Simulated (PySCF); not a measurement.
C6H6O, SMILES C#CC1=C(C)CO1. Atoms are numbered in the order given.

```xyz
13

C     -0.3961     2.8509     0.0000
C     -0.0845     1.6726     0.0000
C      0.2578     0.3056     0.0000
C     -0.3737    -0.8999     0.0000
C     -1.7626    -1.4025     0.0000
C      1.0048    -1.5085     0.0000
O      1.5737    -0.1587     0.0000
H     -0.6673     3.8906     0.0000
H     -1.9758    -2.0260     0.8864
H     -1.9758    -2.0260    -0.8864
H     -2.4730    -0.5625     0.0000
H      1.3141    -2.0578     0.9055
H      1.3141    -2.0578    -0.9055
```

Geometry: r2SCAN-D4/def2-SVP. This is a generated structure with no PubChem entry under its InChIKey; it may be hypothetical.

These are PySCF with r2SCAN-D4/def2-SVP values and carry that method's errors.

No scaling factor is applied to the harmonic values.

```tsv
mode	ν (cm⁻¹)	IR (km/mol)	moving atoms (share of kinetic energy)
1	129	1.3	C 69 %, H 22 %, O 9 %
2	135	1.8	H 89 %, C 11 %
3	173	8.0	C 60 %, H 38 %
4	249	0.5	C 52 %, H 24 %, O 24 %
5	299	5.7	C 69 %, H 26 %
6	386	2.4	C 64 %, H 25 %, O 11 %
7	522	0.6	C 75 %, O 14 %, H 12 %
8	602	34.5	H 70 %, C 29 %
9	642	2.6	C 79 %, H 11 %, O 10 %
10	655	16.7	C 78 %, H 18 %
11	701	33.5	H 77 %, C 23 %
12	729	0.8	C 60 %, O 25 %, H 15 %
13	924	6.3	C 37 %, H 33 %, O 30 %
14	936	3.0	H 70 %, C 28 %
15	949	26.7	C 56 %, O 23 %, H 21 %
16	1044	0.3	H 59 %, C 40 %
17	1086	88.7	C 47 %, H 32 %, O 21 %
18	1107	0.3	H 88 %
19	1193	23.4	C 65 %, H 35 %
20	1264	39.8	C 46 %, H 39 %, O 15 %
21	1331	24.0	C 69 %, H 29 %
22	1392	3.7	H 61 %, C 39 %
23	1441	9.4	H 97 %
24	1446	5.9	H 87 %, C 12 %
25	1454	7.6	H 94 %
26	1722	0.3	C 98 %
27	2196	5.1	C 92 %, H 8 %
28	3010	39.1	H 97 %
29	3048	34.3	H 95 %
30	3079	12.3	H 91 %, C 9 %
31	3119	12.6	H 90 %, C 10 %
32	3138	6.1	H 91 %, C 9 %
33	3476	106.3	H 86 %, C 14 %
```
